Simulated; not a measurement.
Two isomers of C2H9NSSi: A = `CNC([SiH3])S`, B = `NCC([SiH3])S`.

Calculated with an electronic-structure code (gas phase, PBE0-D4/def2-TZVP geometries, no zero-point term in ΔE). CBS: MP2 limit from def2 TZ/QZ plus the TZ coupled-cluster correction, frozen cores. Functionals use def2-TZVPP. B3LYP here is the variant with VWN-RPA as its local correlation; programs differ in this. One conformer a species, not always the lowest.

A:

Z-matrix (Å, degrees):
```
C
N 1 1.449
H 1 1.092 2 110.1
H 1 1.102 2 113.6 3 -120.8
H 1 1.091 2 109.3 3 117.9
C 2 1.451 1 113.4 3 65.6
H 2 1.014 1 110.4 3 -172.2
S 6 1.808 2 111.3 1 158.5
Si 6 1.896 2 112.5 1 -80.4
H 6 1.106 2 113.0 1 43.9
H 8 1.345 6 96.8 2 67.0
H 9 1.485 6 108.0 2 -69.2
H 9 1.490 6 111.9 2 50.6
H 9 1.485 6 109.2 2 170.8
```

B:

```xyz
14

N    -0.0594    1.0467    1.3091
C     0.4448    1.1911   -0.0442
C     0.4798   -0.1679   -0.7244
Si   -1.1854   -1.0617   -0.6351
S     1.7878   -1.2569   -0.0785
H     0.6322    0.5828    1.8866
H    -0.2456    1.9474    1.7293
H    -0.2514    1.8306   -0.5978
H     1.4388    1.6593   -0.1053
H     0.7397   -0.0442   -1.7805
H    -1.2201   -2.0881   -1.7113
H    -1.3604   -1.7469    0.6694
H    -2.2980   -0.0994   -0.8596
H     1.0972   -1.7928    0.9423
```

(1) Which is lower in electronic energy at CCSD(T)/CBS, and by how much? (Estimate.)

(2) Give E(B) − E(A) in kJ/mol with B2PLYP, HF/def2-TZVPP, B3LYP, PBE-D4, CCSD/def2-TZVPP, PBE0-D4, r2SCAN-D4. (An estimate is asked.)

Largest T1 diagnostic: 0.011.

Answers

(1) The calculation gave: B, by 40.0 kJ/mol.

(2) The program gave: B2PLYP -36.2, HF/def2-TZVPP -36.8, B3LYP -32.8, PBE-D4 -34.9, CCSD/def2-TZVPP -40.3, PBE0-D4 -37.9, r2SCAN-D4 -37.8. None reverses the order clearly.

In def2-TZVPP, CCSD(T) changes the Hartree–Fock value by −3.3 kJ/mol (the triples alone add +0.2 kJ/mol) and MP2 changes it by −5.3 kJ/mol. From PBE to PBE0 (25 % exact exchange), in def2-TZVPP and without D4, E(B) − E(A) moves by −3.2 kJ/mol.

Wall times of runs on species here (14 atoms): PBE-D4/def2-TZVPP single point (2 runs), 3.8 to 3.9 s each; PBE0-D4/def2-TZVPP single point (2 runs), 4.5 to 4.8 s each; r2SCAN-D4/def2-TZVPP single point (2 runs), 4.6 to 7.5 s each; PBE0-D4/def2-TZVP relaxation (2 runs), 45 to 62 s each; PBE0-D4/def2-TZVP vibrational analysis, 4.2 min; CCSD(T)/def2-TZVPP single point (2 runs), 7.1 to 16 min each. They ran on 4 threads of Arm Neoverse V1 or Intel Xeon Platinum 8488C. The hosts were shared with other jobs. The program was a development build.
